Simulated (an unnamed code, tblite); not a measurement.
Forces on Au(PMe2H)Me (C₃H₁₀AuP) at its PBE0-D4/def2-SVP geometry. The state is a singlet with charge 0.

In the def2 sets Au takes a core potential; there is no spin–orbit coupling. The xTB rows come from tblite. No other spin state of charge 0 was run. Another isomer (singlet) lies 0.32 eV lower at PBE0-D4/def2-TZVP; other spin states weren't run for this one.

GFN1-xTB (tblite), largest force 0.79 eV/Å:

```xyz
15
positions Å, forces eV/Å
Au   -0.196    0.018    1.501   -0.018    0.036   -0.472
C     0.804    1.304   -1.645    0.124    0.139   -0.211
C    -0.534   -1.254   -1.787   -0.034   -0.162   -0.228
C     0.076   -0.237    3.527    0.061   -0.067    0.631
P    -0.465    0.288   -0.801   -0.559    0.265    0.489
H    -1.656    0.934   -1.228    0.522   -0.272   -0.027
H     0.809    2.310   -1.201    0.030   -0.269   -0.201
H     0.620    1.382   -2.726    0.168    0.058    0.302
H     1.792    0.853   -1.472   -0.269    0.168   -0.122
H     0.393   -1.822   -1.621   -0.286    0.136   -0.124
H    -1.375   -1.867   -1.434    0.246    0.146   -0.178
H    -0.653   -1.052   -2.862    0.035   -0.197    0.288
H     1.050   -0.708    3.741   -0.482    0.225    0.029
H    -0.711   -0.880    3.953    0.428    0.315   -0.062
H     0.045    0.731    4.055    0.035   -0.522   -0.114
```

GFN2-xTB (tblite), largest force 0.61 eV/Å:

```
Au 0.006 0.017 -0.354
C 0.074 0.158 -0.243
C -0.076 -0.129 -0.259
C -0.010 0.009 -0.064
P -0.283 0.119 0.526
H 0.521 -0.266 -0.124
H -0.049 -0.296 -0.102
H 0.044 -0.036 0.291
H -0.296 0.056 -0.022
H -0.214 0.212 -0.014
H 0.219 0.217 -0.073
H 0.042 -0.041 0.290
H -0.516 0.233 0.145
H 0.485 0.333 0.030
H 0.053 -0.586 -0.027
```

PBE-D4/def2-TZVP (unnamed code), largest force 0.44 eV/Å:

```
Au -0.052 0.046 -0.343
C 0.062 0.069 -0.063
C -0.018 -0.084 -0.071
C 0.036 -0.031 0.210
P 0.079 -0.065 0.424
H -0.049 0.028 -0.041
H -0.001 -0.044 -0.017
H 0.010 -0.003 0.037
H -0.047 0.014 -0.007
H -0.038 0.032 -0.006
H 0.036 0.027 -0.014
H 0.007 -0.010 0.037
H -0.046 0.024 -0.041
H 0.025 0.029 -0.051
H -0.004 -0.032 -0.055
```

Wall-clock times with 15 atoms in the input: PBE-D4/def2-TZVP single point in the unnamed code, 3.2 s on 4 threads, on Arm Neoverse V1. The times give a sense of scale. The hosts were shared, so the times are rough. The unnamed code was a development build.
